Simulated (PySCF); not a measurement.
Someone meant to run PySCF with DF-MP2/def2-SVP on CH₅Si (SMILES [CH2][SiH3]), doublet, at a GFN2-xTB geometry.

The PySCF input:
```python
from pyscf import gto, scf, mp

mol = gto.M(
    atom='''
C    -0.017114    0.138611   -1.259453
Si    0.007741   -0.066092    0.572412
H    -0.929594    0.229158   -1.822280
H     0.880094    0.207405   -1.849264
H     0.033502    1.243348    1.244482
H    -1.197921   -0.778685    1.002944
H     1.208229   -0.807607    0.967066
''',
    basis='def2-svp',
    charge=0,
    spin=1,
    verbose=3,
)

mf = scf.UHF(mol)
mf = mf.density_fit(auxbasis='def2-universal-jkfit')
mf.kernel()

pt = mp.MP2(mf, frozen=6)
pt.kernel()
print('E(MP2) = %.10f' % pt.e_corr)
```

It wrote (shortened):

```
converged SCF energy = -329.542471992239  <S^2> = 0.76019042  2S+1 = 2.0101646
E(DFUMP2) = -329.763222023074  E_corr = -0.220750030834957
E(SCS-DFUMP2) = -329.774029817146  E_corr = -0.231557824906993
E(MP2) = -0.2207500308
```

**Question.** Why isn't this the intended calculation, and what should change?

**Answer.** pt.e_corr was printed as the total energy. The run ends without an error and prints the correlation energy, -0.22075 Eh, under the name of the total, which is -329.76322 Eh. Mend: pt.e_tot.
```diff
 pt.kernel()
-print('E(MP2) = %.10f' % pt.e_corr)
+print('E(MP2) = %.10f' % pt.e_tot)
```
